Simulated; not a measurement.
Program: an electronic-structure code. Geometries: PBE0-D4/def2-TZVP. ΔE: electronic, gas phase. CCSD(T)/CBS adds triple-zeta CCSD(T) − MP2 to the extrapolated MP2 energy (def2 sets, frozen cores). DFT in def2-TZVPP. B3LYP here is the variant with VWN-RPA as its local correlation; programs differ in this. One conformer a species, not always the lowest.

Consider the redistribution: `O[SiH](Cl)O[SiH2]Cl` + `F[SiH]1CS1` → `Cl[SiH2]O[SiH2]Cl` + `O[C@@H]1S[Si@H]1F`.

```csv
level,ΔE (eV)
ωB97X-V,2.08
ωB97M-V,2.13
B3LYP,2.02
MP2/def2-TZVPP,2.20
SCS-MP2/def2-TZVPP,2.16
CCSD/def2-TZVPP,2.15
MP2/CBS(def2),2.23
CCSD/CBS(def2),2.18
```

(1) What does CCSD(T)/CBS give? (An estimate is asked.)

Largest T1 diagnostic among the species: 0.013.

Results:

(1) The calculation gave: +2.15 eV. The listed levels differ from it by -0.07, -0.02, -0.13, 0.05, 0.01, 0.00, 0.08, 0.03 eV.

From PBE to PBE0 (25 % exact exchange), in def2-TZVPP and without D4, ΔE moves by +0.11 eV. The D4 term adds +0.03 eV with B3LYP and +0.02 eV with PBE0; it sums over pairs of atoms, weighted by their polarisabilities, and B3LYP, whose exchange is more repulsive, gets the larger term.

CCSD(T)/CBS has its own doubt, a few kJ/mol and more with outer-core shells, so smaller differences from it don't rank the levels.

Wall-clock times of runs on species here (7 to 10 atoms): PBE0-D4/def2-TZVPP single point (4 runs), 1.6 to 3.8 s each on 2 to 4 threads, plus one NVIDIA H100 GPU for one of the runs; PBE0-D4/def2-TZVP vibrational analysis (3 runs), 1.7 to 2 min each on 2 to 4 threads. They ran on various AMD EPYC and Intel Xeon processors (where recorded). Some hosts and some GPUs were shared, and the program was a development build.
